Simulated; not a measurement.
All-electron atom: Pu V in [Rn] 5f4. Calculated with a radial shooting solver on a logarithmic mesh with Libxc functionals: Dirac Kohn-Sham, LDA (Slater exchange, Perdew-Wang correlation), spin-unpolarised, spherical densities, point nucleus; open shells fill j = l - 1/2 first.

Radial electron density D(r) = 4 pi r^2 rho(r):

| r (bohr) | D(r) (e/bohr) |
|---|---|
| 0.0009718 | 25.26 |
| 0.001131 | 30.57 |
| 0.001317 | 36.81 |
| 0.001533 | 44.07 |
| 0.001785 | 52.41 |
| 0.002078 | 61.84 |
| 0.0024 | 71.73 |
| 0.002794 | 83.05 |
| 0.003253 | 95.00 |
| 0.003786 | 107.2 |
| 0.004408 | 119.0 |
| 0.005132 | 129.7 |
| 0.005926 | 138.2 |
| 0.006899 | 144.5 |
| 0.008032 | 147.5 |
| 0.00935 | 146.9 |
| 0.01089 | 143.2 |
| 0.01267 | 137.5 |
| 0.01475 | 131.9 |
| 0.01704 | 129.0 |
| 0.01983 | 130.9 |
| 0.02309 | 139.2 |
| 0.02688 | 152.8 |
| 0.03129 | 168.3 |
| 0.03643 | 179.9 |
| 0.04207 | 182.7 |
| 0.04898 | 175.3 |
| 0.05702 | 161.3 |
| 0.06638 | 149.8 |
| 0.07728 | 149.6 |
| 0.08997 | 161.5 |
| 0.1039 | 175.0 |
| 0.121 | 177.0 |
| 0.1408 | 159.1 |
| 0.1639 | 131.0 |
| 0.1908 | 112.7 |
| 0.2222 | 114.9 |
| 0.2566 | 126.4 |
| 0.2987 | 128.1 |
| 0.3477 | 108.9 |
| 0.4048 | 78.74 |
| 0.4713 | 55.15 |
| 0.5486 | 44.92 |
| 0.6387 | 41.65 |
| 0.7376 | 37.30 |
| 0.8587 | 29.63 |
| 0.9997 | 21.83 |
| 1.164 | 16.31 |
| 1.355 | 12.63 |
| 1.577 | 9.431 |
| 1.822 | 6.392 |
| 2.121 | 3.564 |
| 2.469 | 1.603 |
| 2.874 | 0.5637 |
| 3.346 | 0.1500 |
| 3.895 | 0.02913 |
| 4.498 | 0.004451 |
| 5.237 | 0.0004177 |

D(r) has 4 maxima, at r = 0.00843, 0.0407, 0.114, 0.280 bohr, and minima at 0.0175, 0.0719, 0.202 bohr, inside which lie 2.08, 10.88, 30.19 electrons.

Timing: the run behind this took 0.28 s (wall time) on one thread (processor not recorded).
